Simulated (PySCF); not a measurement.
F2GaH3OS, neutral, multiplicity 1. Atoms are numbered in the order given.

```xyz
8

Ga     0.4257     0.1833    -0.2072
F      0.9970     1.5404     0.7435
F      1.1991    -1.3662     0.1028
O     -0.2641     0.4607    -1.8283
H     -0.1675     1.3702    -2.1288
S     -1.7062    -0.6031     0.9289
H     -2.2398    -0.8235    -0.2954
H     -1.1441    -1.8329     0.9958
```

Geometry: PBE0-D3(BJ)/def2-SVP. Other conformers were not sampled.

These are PBE/pcSseg-1 in PySCF values and carry that method's errors.

GIAO shieldings, no solvent; atoms listed in one row are averaged. δ = σ(ref) − σ: ¹⁹F against CFCl3 (σ = 133.6 ppm); ¹⁷O against H2O (σ = 334.3 ppm); ¹H against TMS (σ = 31.49 ppm); ³³S against H2S (σ = 706.5 ppm), references at their B3LYP-D3(BJ)/def2-TZVP geometries, non-relativistic.

Problem. Estimate the chemical shifts. (The exact figures need the calculation; the answer reports its results.)

Solution. 
| nucleus | atoms | count | δ (ppm) |
|---|---|---|---|
| ¹⁹F | F3 | 1 | -174.8 |
| ¹⁹F | F2 | 1 | -196.7 |
| ¹⁷O | O4 | 1 | 52.6 |
| ¹H | H8 | 1 | 3.39 |
| ¹H | H7 | 1 | 3.13 |
| ¹H | H5 | 1 | 1.61 |
| ³³S | S6 | 1 | 64.5 |
